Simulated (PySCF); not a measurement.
C₃H₇Al (SMILES C=C[CH2][AlH2]), singlet, geometry from GFN2-xTB (such geometries of metal compounds can be far from the true shape).

Here is a job for PySCF.
```python
from pyscf import gto, scf, dft, solvent

mol = gto.M(
    atom='''
Al    0.784782    0.341326    1.205722
C    -0.366978   -1.002436    0.242608
C    -0.954931   -0.076887   -0.767237
C    -0.305001    0.361392   -1.840788
H    -1.143667   -1.518176    0.815325
H     0.238822   -1.770248   -0.255205
H    -1.955191    0.289384   -0.562299
H     0.683424   -0.001055   -2.079153
H    -0.753277    1.042453   -2.543726
H     1.080396    0.313410    2.728441
H     1.408788    1.514580    0.414731
''',
    basis='6-31g*',
    charge=0,
    spin=0,
    verbose=4,
)

mf = dft.RKS(mol)
mf.xc = 'pbe'
mf = mf.PCM()
mf.with_solvent.method = 'IEF-PCM'
mf.with_solvent.eps = 4.7113
mf.kernel()
```

**Question.** Give the total energy at the level PBE/6-31G*, IEF-PCM(chloroform) (PySCF).

**Answer.** -360.5729 Eh

**Question.** What is the computed dipole moment (PBE/6-31G*, IEF-PCM(chloroform))?

**Answer.** 1.00 D

**Question.** Predict the nuclear repulsion energy from PBE/6-31G*, IEF-PCM(chloroform).

**Answer.** 140.2453 Eh

**Question.** What is the computed HOMO energy (PBE/6-31G*, IEF-PCM(chloroform))?

**Answer.** -5.17 eV

**Question.** Predict the number of basis functions from PBE/6-31G*, IEF-PCM(chloroform).

**Answer.** 74

**Question.** What is the computed HOMO-LUMO gap (PBE/6-31G*, IEF-PCM(chloroform))?

**Answer.** 3.30 eV
